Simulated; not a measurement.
The cluster C22⁺. The state is a doublet with charge 1. Geometry r2SCAN-D4/def2-SVP; atoms count from 1.

```xyz
22

C    -0.3526    0.6722   -3.9005
C     0.5473    0.4598   -0.6619
C     1.7145   -0.5956   -2.6696
C     0.1830   -0.1484    1.8471
C     0.7309    0.1238   -3.3721
C     2.0348   -1.7427    1.5068
C     2.5393   -1.5667   -2.1281
C    -2.8454    1.9042   -1.6341
C     0.3235    0.2672    0.5478
C     2.5387   -1.9756    0.3876
C    -1.5089    1.2195   -3.7011
C    -0.1174   -0.9041    4.3543
C    -2.4954    1.5847    0.8816
C    -1.8520    1.1336    1.8561
C    -1.0197   -0.0542    3.9512
C     2.7260   -1.9235   -0.9350
C    -2.3109    1.6702   -2.8054
C     1.1237   -1.1686    2.3976
C    -2.8286    1.8762   -0.3657
C    -0.9551    0.3717    2.6173
C     0.9424    0.2724   -1.9205
C     0.8818   -1.4762    3.7464
```

Single mean-field runs in def2-TZVP are fitted with def2-universal-jkfit. The charge 1 doublet is spin-contaminated (final ⟨S²⟩ up to 1.00, 0.75 for a pure state). The structure comes from a short search, and lower isomers may exist.

**Question.** Estimate the Mulliken populations from the PBE0/def2-TZVP orbitals of the program.

**Answer.** 
```json
{"atom": "C1", "charge (e)": "0.05", "spin (α − β)": "0.02"}
{"atom": "C2", "charge (e)": "0.05", "spin (α − β)": "0.07"}
{"atom": "C3", "charge (e)": "0.12", "spin (α − β)": "0.03"}
{"atom": "C4", "charge (e)": "0.05", "spin (α − β)": "0.10"}
{"atom": "C5", "charge (e)": "0.05", "spin (α − β)": "-0.03"}
{"atom": "C6", "charge (e)": "-0.06", "spin (α − β)": "0.10"}
{"atom": "C7", "charge (e)": "-0.03", "spin (α − β)": "-0.08"}
{"atom": "C8", "charge (e)": "0.08", "spin (α − β)": "-0.04"}
{"atom": "C9", "charge (e)": "0.10", "spin (α − β)": "-0.06"}
{"atom": "C10", "charge (e)": "0.07", "spin (α − β)": "-0.08"}
{"atom": "C11", "charge (e)": "0.07", "spin (α − β)": "-0.03"}
{"atom": "C12", "charge (e)": "0.04", "spin (α − β)": "-0.49"}
{"atom": "C13", "charge (e)": "0.12", "spin (α − β)": "-0.07"}
{"atom": "C14", "charge (e)": "-0.05", "spin (α − β)": "0.08"}
{"atom": "C15", "charge (e)": "0.07", "spin (α − β)": "0.80"}
{"atom": "C16", "charge (e)": "0.10", "spin (α − β)": "0.07"}
{"atom": "C17", "charge (e)": "0.05", "spin (α − β)": "0.03"}
{"atom": "C18", "charge (e)": "-0.05", "spin (α − β)": "-0.12"}
{"atom": "C19", "charge (e)": "0.04", "spin (α − β)": "0.04"}
{"atom": "C20", "charge (e)": "-0.04", "spin (α − β)": "-0.12"}
{"atom": "C21", "charge (e)": "0.09", "spin (α − β)": "-0.04"}
{"atom": "C22", "charge (e)": "0.08", "spin (α − β)": "0.81"}
```
Mulliken values depend strongly on the basis.

**Question.** Where does the spin sit?

**Answer.** Summed by element: C 1.00, of 1 unpaired in all. Largest on single atoms: C22 0.81, C15 0.80, C12 -0.49.

**Question.** And the Mayer bond orders between heavy atoms (over 0.3)?

**Answer.** C1–C5 1.62 (1.32 Å); C1–C11 1.79 (1.29 Å); C2–C9 2.32 (1.25 Å); C2–C21 1.49 (1.33 Å); C3–C5 1.19 (1.41 Å); C3–C7 1.26 (1.38 Å); C3–C21 1.18 (1.38 Å); C4–C9 1.21 (1.37 Å); C4–C18 1.18 (1.49 Å); C4–C20 1.18 (1.47 Å); C5–C21 0.88 (1.47 Å); C6–C10 2.32 (1.25 Å); C6–C18 1.27 (1.40 Å); C7–C16 2.26 (1.26 Å); C8–C17 1.61 (1.31 Å); C8–C19 2.10 (1.27 Å); C10–C16 1.42 (1.34 Å); C11–C17 1.88 (1.28 Å); C12–C15 1.78 (1.30 Å); C12–C22 1.78 (1.30 Å); C13–C14 2.26 (1.25 Å); C13–C19 1.50 (1.32 Å); C14–C20 1.22 (1.40 Å); C15–C20 1.33 (1.40 Å); C18–C22 1.33 (1.40 Å).
